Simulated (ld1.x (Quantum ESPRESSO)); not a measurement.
**PBEsol TM dataset for erbium (Er), scalar-relativistic all-electron reference.**

ld1.x (Quantum ESPRESSO) 7.5 was run on this input:

```
&input
   title='Er', zed=68., rel=1, dft='PBESOL', iswitch=3,
   config='[Xe] 4f12 5d0 6s2 6p0',
   nld=4, rlderiv=3.50, eminld=-6.0, emaxld=5.0, deld=0.02
 /
 &inputp
   pseudotype=2, tm=.true., lloc=-1, rcloc=2.65,
   nlcc=.false.,
   file_pseudopw='Er.UPF', file_wfcaegen='ae.wfc', file_wfcncgen='nc.wfc', file_beta='beta', file_chi='chi'
 /
4
5S  1  0   2.00   0.00  1.20  1.20  0.0
5P  2  1   6.00   0.00  1.75  1.75  0.0
5D  3  2   0.00   0.00  3.20  3.20  0.0
4F  4  3  12.00   0.00  0.75  0.75  0.0
 &test
   configts(1)='4f12 5s2 5p6 5d0 6s2 6p0'
 /
```

Command:

```bash
ld1.x < Er.in > Er.out
```

Resulting log (shortened: banner, matrices, multipoles, cross overlaps and the repeated all-electron block are left out):

```
[... start of the log left out ...]
      Local pseudo, rcloc= 2.666 Estimated cut-off energy=     3.48 Ry

      Wfc   5S  rcut= 1.198  Using Troullier-Martins method

      Wfc   5P  rcut= 1.743  Using Troullier-Martins method

      Wfc   5D  rcut= 3.176  Using Troullier-Martins method

      Wfc   4F  rcut= 0.745  Using Troullier-Martins method

     ------------------- End of pseudopotential generation -------------------

     Computing logarithmic derivative in   3.48777

       Warning: n=4, l=3 expected 0 nodes, found 1
       Setting wfc to zero for this iteration
       (This warning will only be printed once per wavefunction)

       Warning: n=1, l=0 expected 0 nodes, found 1
       Setting wfc to zero for this iteration
       (This warning will only be printed once per wavefunction)

       Warning: n=2, l=1 expected 0 nodes, found 1
       Setting wfc to zero for this iteration
       (This warning will only be printed once per wavefunction)

       Warning: n=2, l=0 expected 1 nodes, found 2
       Setting wfc to zero for this iteration
       (This warning will only be printed once per wavefunction)

 %%%%%%%%%%%%%%%%%%%%%%%%%%%%%%%%%%%%%%%%%%%%%%%%%%%%%%%%%%%%%%%%%%%%%%%%%%%%%%
     Error in routine run_pseudo (1):
     Errors in PS-KS equation
 %%%%%%%%%%%%%%%%%%%%%%%%%%%%%%%%%%%%%%%%%%%%%%%%%%%%%%%%%%%%%%%%%%%%%%%%%%%%%%

     stopping ...
```

The run stopped because the pseudo-atom solver did not find the valence states with the expected number of nodes, which is the usual sign of a ghost state.

The run took about 1.3 s on one core of a shared server CPU.
